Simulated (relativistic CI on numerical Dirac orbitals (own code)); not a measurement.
Method of calculation: Dirac-Coulomb-Breit CI, separate exchange-only KLI orbitals for each configuration, model QED, unscaled Slater integrals (own radial code, finite nucleus).

The strongest absorption lines from the ground level of an ion, among the configurations computed and to levels below about 1230 eV (vacuum wavelength in nm, gf): 1.0759 (0.61), 1.2124 (0.03), 1.2317 (0.00052), 1.2503 (0.58), 1.2529 (0.027), 1.2678 (0.14), 1.3289 (0.0001), 1.3490 (5.6e-05).

Task: Which ion is it?
A. Rg49+
B. Rg53+
C. Rg51+
D. Mc55+

Result: C. Rg51+ has 60 electrons and the ground level 4d¹⁰4f¹⁴ ¹S0; the strongest line goes to 4d⁹4f¹⁴5p ³D°1. The pattern of lines fixes the number of electrons, and along that sequence the line energies rise steadily with the charge (about as its square where n changes within one kind of shell, about linearly where n is kept but much faster in heavy ions where fine structure, which grows about as Z⁴, sets the gap, and irregularly where shells cross), which fixes Z. Configurations outside the model, such as inner-shell arrays, can give stronger lines. At this charge energies of transitions that change n are usually good to better than 1 %, and those within a shell (Δn = 0) to a few per cent.

LS names give the leading component of a level, which can be under half, so a name can repeat, a term be missing and a line seem to break the LS rules.

The run behind this took 1.6 s of wall time on one thread (processor not recorded).
